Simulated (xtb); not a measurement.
xtb was given this input:
```
$ xtb mol.xyz --gfn 2 --chrg -1 --etemp 1000 --json

# file mol.xyz
5

C     -0.18310410     1.16138186     0.01505557
S     -0.04796709    -0.56372168    -0.01148952
H      1.29602576    -1.14309776     0.01927862
H      0.25755768     1.58118756     0.93632275
H      0.31251462     1.61316597    -0.86210237
```

Question: What is the computed total energy (a free energy at this electronic temperature) (GFN2-xTB (xtb 6.7.1))?

Answer: -7.026047 Ha

Question: Estimate the partial charges in atom order that GFN2-xTB returns for this input.

Answer: C1 -0.14, S2 -0.59, H3 -0.03, H4 -0.12, H5 -0.12
